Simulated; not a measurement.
Values are calculated unless marked as measured or tabulated.
Ionisation of neutral thorium, [Rn] 6d2 7s2, to [Rn] 6d1 7s2 as the strength of local exchange is varied. Level of theory: non-relativistic Kohn-Sham, Slater X-alpha exchange (alpha = 2/3 is LDA exchange), no correlation, spin-unpolarised, spherical densities, point nucleus; relativity is left out, which matters for an element this heavy (a radial shooting solver on a logarithmic mesh with Libxc functionals).

alpha  E(Th) (hartree)  exchange (hartree)  IE (eV)  -e of the level emptied (eV)  <r> of it (bohr)
0.562      -24281.6362           -336.5470    6.019                    2.918 (6d)             3.033
0.585      -24295.4133           -350.5158    6.215                    3.083 (6d)             3.008
0.616      -24313.9946           -369.3674    6.484                    3.310 (6d)             2.974
0.65       -24334.3902           -390.0755    6.783                    3.565 (6d)             2.939
0.667      -24344.5943           -400.4420    6.936                    3.695 (6d)             2.922
0.71       -24370.4233           -426.7007    7.327                    4.032 (6d)             2.880
0.904      -24487.2877           -545.8350    9.205                    5.678 (6d)             2.714
0.919      -24496.3463           -555.0918    9.358                    5.814 (6d)             2.703

NIST Atomic Spectra Database: 6.307 eV (measured). The Delta-SCF value meets it near alpha = 0.60. Relativity is left out here, which matters for elements this heavy. Spin polarisation and multiplet splitting are left out, so open shells lie too high by an amount that depends on their filling.

Beside tabulated values, note that spin-unpolarised runs miss the spin-polarisation part of the exchange energy of open shells.

Run times: 16 timed runs behind this took 0.14 to 0.15 s of wall time each (median 0.14 s), on one thread (processor not recorded).
